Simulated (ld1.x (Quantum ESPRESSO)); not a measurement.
**Plane-wave convergence, ultrasoft potential for scandium**

```
Element                 : scandium (Sc)
Generator               : ld1.x (Quantum ESPRESSO) 7.5
Type                    : ultrasoft
Functional              : PBE
Relativity              : scalar-relativistic
Frozen core             : [Ar]
Valence charge          : 3
Reference configuration : 3d1 4s2 4p0
Partial waves           : 4s (bound): rcut 2.90, rcutus 3.15 bohr; 4s channel at 4.7 Ry: rcut 2.90, rcutus 3.15 bohr; 4p (bound, empty): rcut 3.30, rcutus 4.00 bohr; 4p channel at 0.6 Ry: rcut 3.30, rcutus 4.00 bohr; 3d (bound): rcut 2.80, rcutus 4.78 bohr; 3d channel at 0.1 Ry: rcut 2.80, rcutus 4.78 bohr
Local potential         : all-electron potential smoothed inside 3.20 bohr (lloc = -1)
Core correction         : Bessel-smoothed model core inside 2.20 bohr
Augmentation charge     : PSQ, radius 2.70 bohr
```

The pseudo-atom Hamiltonian at the reference potential is diagonalised in spherical Bessel functions j_l(qr) that vanish at 20 bohr, with q² up to the cutoff. All-electron valence levels (Ry): 4s -0.3074, 4p -0.1078, 3d -0.2377.

Question: How do the lowest levels (Ry) of each channel move with the cutoff, and are there ghosts?

Answer:

```csv
cutoff (Ry),s #1,s #2,p #1,p #2,d #1,d #2,f #1,f #2,Σ f·Δε (mRy)
8,-0.3074,0.0006,-0.1078,0.0423,-0.2377,0.0460,0.1007,0.2155,0.0
10,-0.3074,0.0006,-0.1078,0.0423,-0.2377,0.0460,0.1007,0.2155,0.0
400,-0.3075,0.0006,-0.1078,0.0423,-0.2377,0.0460,0.1007,0.2155,0.0
```

Result: no extra level below or beside the all-electron valence levels (s, p, d, f tested); 10 mRy is reached at 6 Ry and 1 mRy at 6 Ry.

Test run stopped at test 2 of 7 (negative rho).

The calculation behind this took 0.98 s on one thread (processor not recorded).
